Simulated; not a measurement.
H$_{4}$NOSbSi (`O[SiH]1[NH][SbH]1`). The species carries charge 0 and has multiplicity 1. Sb: def2 effective core potential.

```xyz
8

O     0.7443    0.6866    1.7208
Si    0.2417   -0.2045    0.4376
N     0.2807    0.5025   -1.0664
Sb   -1.8183    0.3990   -0.8581
H     0.9529    0.2064    2.5243
H     0.7539   -1.5893    0.5984
H     0.8261    1.0994   -1.6613
H    -1.9813   -1.1000   -1.6954
```

Task: What are the harmonic wavenumbers in cm⁻¹ at PBE0-D4/def2-TZVP (finite differences of forces, unscaled)? (Estimate.)

Result: The calculation gave: 54, 178, 223, 292, 329, 481, 506, 663, 676, 763, 846, 881, 893, 1028, 1887, 2203, 3683, 3911.

Task: Is this a minimum?

Result: Yes, all 18 modes are real.

Task: Give the ideal-gas thermochemistry at 298.15 K and 1 bar (rigid rotor, harmonic oscillator; point group C1, symmetry number 1).

Result: Zero-point energy 116.6 kJ/mol; H(298) − E = 136.4 kJ/mol; entropy 348.1 J/(mol·K), of which translation 173.9, rotation 113.5, vibration 60.7; G(298) − E = 32.7 kJ/mol. Modes under 100 cm⁻¹ are hindered rotations or soft bends, so the harmonic entropy is rough.

Task: And at 400, 500, 600, 800 and 1000 K?

Result: 
```
T (K)  H − E (kJ/mol)  S (J/mol/K)  G − E (kJ/mol)
  400           147.5        379.8            -4.5
  500           159.6        406.8           -43.8
  600           172.7        430.6           -85.7
  800           200.7        470.9          -176.0
 1000           230.5        504.1          -273.6
```

Wall times of runs on this molecule (8 atoms): PBE0-D4/def2-TZVP relaxation, 2.4 min; PBE0-D4/def2-TZVP vibrational analysis, 3.6 min. They ran on 4 threads (processor not recorded). The program was a development build.
